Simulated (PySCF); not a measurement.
C8H13F2 (charge +1).
Numbering: `[F:1][CH:2]([F:3])[CH2:4][C+:5]1[CH2:6][CH2:7][CH2:8][CH2:9][CH2:10]1` (hydrogens: H11 on C2; H12, H13 on C4; H14, H15 on C6; H16, H17 on C7; H18, H19 on C8; H20, H21 on C9; H22, H23 on C10)

Level of theory: PBE0-D3(BJ)/def2-SVP geometry optimisation, gas phase in PySCF.

List the bond lengths, angles and torsions at this level.

| bond | length (pm) | order |
| --- | --- | --- |
| F1–C2, C2–F3 | 134.2 | single |
| C2–C4 | 154.9 | single |
| C4–C5 | 147.8 | single |
| C5–C6, C5–C10 | 145.2 | single |
| C6–C7, C9–C10 | 152.2 | single |
| C7–C8, C8–C9 | 152.2 | single |
| C2–H11 | 110.2 | single |
| C4–H12, C4–H13 | 109.9 | single |
| C6–H14, C10–H22 | 112.5 | single |
| C6–H15, C10–H23 | 110.5 | single |
| C7–H16 and 3 like bonds | 110.1 | single |
| C8–H18, C8–H19 | 110.2 | single |

Bonds in one row agree within 1 pm and their mean is given. Orders are formal, as drawn. A selection of angles:
| angle | degrees |
| --- | --- |
| F1–C2–F3 | 108.1 |
| F1–C2–C4 | 109.9 |
| F1–C2–H11 | 109.4 |
| C4–C2–H11 | 110.0 |
| C2–C4–C5 | 110.7 |
| C2–C4–H12 | 106.9 |
| C5–C4–H12 | 111.4 |
| H12–C4–H13 | 109.6 |
| C4–C5–C6 | 119.1 |
| C6–C5–C10 | 121.1 |
| C5–C6–C7 | 117.8 |
| C5–C6–H14 | 99.2 |
| C5–C6–H15 | 110.2 |
| C7–C6–H14 | 111.8 |
| C7–C6–H15 | 114.7 |
| H14–C6–H15 | 100.7 |
| C6–C7–C8 | 111.7 |
| C6–C7–H16 | 108.9 |
| C8–C7–H16 | 111.3 |
| C8–C7–H17 | 110.1 |
| H16–C7–H17 | 106.2 |
| C7–C8–C9 | 110.8 |
| C7–C8–H18 | 110.0 |
| H18–C8–H19 | 106.1 |
| C5–C10–H22 | 97.9 |
| C5–C10–H23 | 110.8 |

Torsions: F1–C2–C4–C5 -59° (synclinal); C2–C4–C5–C6 -85° (synclinal); C4–C5–C6–C7 -173° (antiperiplanar); C5–C6–C7–C8 -36° (synclinal); C6–C7–C8–C9 56° (synclinal); C7–C8–C9–C10 -56° (synclinal); C8–C9–C10–C5 35° (synclinal); C4–C5–C10–C9 174° (antiperiplanar).

Of the pairs four or more bonds apart, F3···H14 is among the closest relative to their van der Waals radii: 2.24 Å, 84 % of the sum of Bondi's values. C5 (formal carbocation centre) is planar (angles 121.1°, 119.1° and 119.1°, sum 359.3°, 0.07 Å off the plane of its three neighbours). The C–C distances run from 1.451 Å (C5–C10, drawn single) to 1.549 Å (C2–C4, drawn single), a spread of 0.098 Å. The 6-membered ring C5–C6–C7–C8–C9–C10 has internal angles of 110.8° to 121.1°; it is puckered, 0.19 Å rms from its mean plane, widest ring torsion 56°.

Point group: Cs (tolerance 0.08 Å). Not checked by PBE0-D3(BJ)/def2-SVP frequencies.

One conformer stands for the species.

Cost: the PBE0-D3(BJ)/def2-SVP geometry optimisation behind this (23 atoms in its input) took 6 min of wall time on one thread of Intel Xeon at 2.5 GHz, with a peak memory of 0.91 GiB. The host was shared, so the time is rough.
